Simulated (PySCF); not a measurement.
## Predicted spectroscopic data

Rapidly exchanging positions averaged, no relativistic terms, single conformer, no solvent model. σ from GIAO-PBE0/pcSseg-1; geometry from GFN2-xTB; PySCF.

References, each an isolated molecule treated in the same way: TMS for ¹H and ¹³C. Splittings of carbon signals by F and P are missing where no couplings were computed. Where no couplings were computed, multiplicities follow the n + 1 count of equivalent neighbours, and m marks all less simple cases (inequivalent or close neighbours, rings, F or P nearby). Shifts are as computed. Against solution values, carbons near 30 ppm lie about +3 ppm off and those near 130 ppm about +5 ppm; carbons on Cl a further +6 ppm. Of 1211 compounds with measured shifts, 218 miss one by over three times the rms of a fit or turn the order of signals round; such compounds aren't used in these exercises. Carbons bonded to Cl come out too deshielded.

Compound 1 (C3H9Cl3Si2). ¹H NMR (400 MHz, computed): δ 0.78 (s, 3H), 0.53 (s, 6H). ¹³C{¹H} NMR (computed): δ 10.9, 4.6. Structure: SMILES [Si]([Si](C)(C)Cl)(C)(Cl)Cl.

Compound 2 (C5H7ClO3Si). ¹H NMR (400 MHz, computed): δ 8.23 (s, 1H), 8.22 (t, 1H), 4.55 (m, 2H), 0.39 (t, 3H). ¹³C{¹H} NMR (computed): δ 160.9 (C), 158.8 (CH), 155.1 (CH), 147.3 (C), -8.4 (CH3). Structure: SMILES C[SiH2]/C=C(\Cl)C(=O)OC=O.

Compound 3 (C5H5F3Si). ¹H NMR (400 MHz, computed): δ 7.45 (m, 1H), 6.88 (m, 1H), 6.84 (m, 1H), 3.27 (m, 2H). ¹³C{¹H} NMR (computed): δ 162.6, 142.9, 139.9, 135.5, 48.3. Structure: SMILES C1C=C([Si](F)(F)F)C=C1.

Cost: 3 timed runs behind this (PBE0/pcSseg-1 NMR shielding; inputs of 14 to 17 atoms) took 43 to 76 s of wall time each, on one thread of Arm Neoverse N1 or Intel Xeon at 2.5 GHz (where recorded). Some hosts were shared, so the times are rough.
